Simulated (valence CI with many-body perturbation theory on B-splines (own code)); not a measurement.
Values are calculated unless marked as measured or tabulated.
**From CI to CI+MBPT in Rn64+**

Level of theory: relativistic CI+MBPT: four valence electrons over a frozen Dirac-Fock core [Ar], radial functions for each j: 9 s, 9 p, 10 d, 8 f, 5 g, 3 h, 1 i, with the one-electron correlation potential Σ1 (screened to all orders), the two-electron term Σ2, the three-electron term Σ3, Breit, model QED; selected single and double excitations, second order for the rest (own B-spline code, finite nucleus).

No measured spectrum was set against this ion. As an estimate, large intervals hold to a few tenths of a per cent, small ones and those within an open d or f shell to about a per cent. The list stops below the first excitations out of the core. Only levels of the ground parity were solved; by the run's estimate the other parity begins above the list, which can be wrong where configurations are misplaced.

Each rung adds one term. CI alone is the Dirac-Coulomb CI over the frozen core; QED comes last and gives the full result, which names the levels. Energies are above (3d3/2^4) J=0 on the same rung, in cm⁻¹.

Levels are named by their leading jj configuration (3d3/2^4 stands for four electrons in 3d with j = 3/2), which in mixed levels can hold well under half, so a name can repeat and another be missing.

```csv
Level,CI alone
(3d3/2^3 3d5/2) J=1,1121970
(3d3/2^3 3d5/2) J=4,1254510
(3d3/2^3 3d5/2) J=2,1289290
(3d3/2^3 3d5/2) J=3,1320660
(3d3/2^2 3d5/2^2) J=2,2327430
(3d3/2^2 3d5/2^2) J=0,2329710
(3d3/2^2 3d5/2^2) J=4,2370960
(3d3/2^2 3d5/2^2) J=3,2387570
(3d3/2^2 3d5/2^2) J=5,2430770
```

Q: What do these energies become with core correlation, Breit and QED?

A: (3d3/2^3 3d5/2) J=1 1109750 (-12226); (3d3/2^3 3d5/2) J=4 1218530 (-35972); (3d3/2^3 3d5/2) J=2 1264320 (-24967); (3d3/2^3 3d5/2) J=3 1293780 (-26876); (3d3/2^2 3d5/2^2) J=2 2298650 (-28785); (3d3/2^2 3d5/2^2) J=0 2303750 (-25957); (3d3/2^2 3d5/2^2) J=4 2326280 (-44678); (3d3/2^2 3d5/2^2) J=3 2349690 (-37884); (3d3/2^2 3d5/2^2) J=5 2374810 (-55961).

Q: How does the ionisation energy move along the ladder, and which term matters most?

A: CI alone 7280.5, + Σ1 7283.2, + Σ2 7292.4, + Σ3 7292.6, + Breit 7283.8, + QED 7284.3 eV. The largest step is Σ2, 9.2 eV, with Breit about as large (-8.7). NIST lists 7283 ± 24 eV (theoretical).

Run time: the run behind this needed 88 s (wall time) on one thread of Arm Neoverse V1. The host was shared with other jobs.
